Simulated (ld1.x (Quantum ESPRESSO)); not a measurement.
## PBE TM dataset for Er (Z = 68), scalar-relativistic all-electron reference.

Er (Z = 68), norm-conserving Troullier–Martins (Kleinman–Bylander form), made with ld1.x (Quantum ESPRESSO) 7.5 (PBE, scalar-relativistic). Core [Kr] 4d10, reference 4f12 5s2 5p6 5d0 6s2 6p0. Waves: 5s (bound): rc 1.55 bohr; 5p (bound): rc 1.95 bohr; 4f (bound): rc 0.80 bohr; 5d (bound, empty): rc 3.10 bohr. Local part: the d channel. Core correction: Bessel-smoothed model core inside 0.65 bohr.

Occupied shells without a wave of their own: 6s. They enter only through the test configuration that unscreens the potential, and ld1.x also counts them in the model core charge.

(1) Does the generator finish with these settings?

Results:

(1) No. ld1.x (Quantum ESPRESSO) 7.5 stopped with "run_pseudo: Errors in PS-KS equation": the pseudo-atom solver did not find the valence states with the expected number of nodes, which is the usual sign of a ghost state. Before that it printed "Warning: n=2, l=0 expected 1 nodes, found 2".

Timing: the calculation behind this lasted 0.99 s of wall time on one thread (processor not recorded).
